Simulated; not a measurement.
Reactions of `C[Si](F)(F)C=O`.

Program: an electronic-structure code. Geometries: PBE0-D4/def2-TZVP. ΔE: electronic, gas phase. CCSD(T)/CBS is the MP2 limit (def2-TZVPP, def2-QZVPP) plus CCSD(T) − MP2 in def2-TZVPP, frozen cores. This one scheme is used for every species. Elements past krypton have def2 core potentials. For Ge, I outer-core shells are correlated without core-valence functions, which leaves a few kJ/mol of doubt a bond. Scalar relativity is left out up to krypton. Each species was taken in one conformer, which may not be the lowest.

Order these by ΔE at CCSD(T)/CBS, lowest first. (Estimate.)
A. `C[Si](F)(F)C=O` + H–F → `O=CF` + `C[SiH](F)F`
B. `C[Si](F)(F)C=O` + `[SiH3]C#[C][GeH3]` → `O=C[Si](F)(F)[SiH3]` + `CC#[C][GeH3]`
C. `C[Si](F)(F)C=O` → `F[C@@H]1C[Si@@H](F)O1`
D. `C[Si](F)(F)C=O` + `CCCI` → `C[Si](F)(F)I` + `CCCC=O`
E. `C[Si](F)(F)C=O` → `O=CC(F)(F)[SiH3]`
F. `C[Si](F)(F)C=O` → `O/C(=C\F)[SiH2]F`
G. `C[Si](F)(F)C=O` → `F[C@@H]1CO[Si@H]1F`
H. `C[Si](F)(F)C=O` + H₂ → `C[SiH](F)F` + `C=O`

D (-1.41 eV), H (-0.40 eV), A (-0.24 eV), B (+0.83 eV), C (+1.03 eV), G (+1.74 eV), F (+2.87 eV), E (+4.95 eV).

Largest T1 diagnostic: 0.016, for `O=CF`.

Wall-clock times of runs on species here: CCSD(T)/def2-TZVPP single point (16 runs), 0.1 s to 4.7 min each. They ran on 2 to 4 threads of various AMD EPYC, Arm Neoverse and Intel Xeon processors (where recorded), plus one NVIDIA H100 GPU for one of the runs. Some shared hosts and GPUs; development build.
